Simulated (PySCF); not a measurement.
A series of related molecules.

All values: CAM-B3LYP/def2-SVPD (PySCF) at PBE0-D3(BJ)/def2-SVP geometries, gas phase, one conformer each. Core orbitals are frozen in the response; Δα² is half the sum of the squared differences of the principal polarisabilities. Atoms past krypton carry effective core potentials. The calculation is non-relativistic apart from the core potentials, for bromine too.

(1) Rank by HOMO energy, highest first.
A. `C[Si](I)(I)I` (SiMeI3)
B. `C[Si](Br)(Br)Br` (SiMeBr3)
C. `C[Si]([SiH3])([SiH3])[SiH3]` (SiMe(SiH3)3)
D. `C[Si](F)(F)F` (SiMeF3)

(2) Rank by polarisability anisotropy Δα, highest first.
A. SiMeI3, `C[Si](I)(I)I`
B. SiMe(SiH3)3, `C[Si]([SiH3])([SiH3])[SiH3]`
C. SiMeBr3, `C[Si](Br)(Br)Br`
D. SiMeF3, `C[Si](F)(F)F`

Answers

(1) A (-8.70 eV), C (-8.97 eV), B (-9.70 eV), D (-12.13 eV).

(2) A (4.79 Å³), B (2.55 Å³), C (1.88 Å³), D (0.67 Å³).

All values together:

```
                     SMILES   formula  μ (D)  HOMO (eV)  LUMO (eV)  α (Å³)  Δα (Å³)  electrons  α per electron (Å³)
               C[Si](F)(F)F   CH3F3Si   2.74     -12.13       0.70    5.25     0.67         50                0.105
            C[Si](Br)(Br)Br  CH3Br3Si   1.92      -9.70      -0.11   14.87     1.88        128                0.116
C[Si]([SiH3])([SiH3])[SiH3]   CH12Si4   1.02      -8.97       0.63   19.99     2.55         74                0.270
               C[Si](I)(I)I   CH3I3Si   1.57      -8.70      -1.07   21.38     4.79        182                0.117
```

Timing: 4 timed runs behind this (TDDFT CAM-B3LYP/def2-SVPD; inputs of 8 to 17 atoms) took 17 s to 1.9 min of wall time each, on one thread of Arm Neoverse V1 or Intel Xeon at 2.5 GHz (where recorded). Some hosts were shared with other jobs.
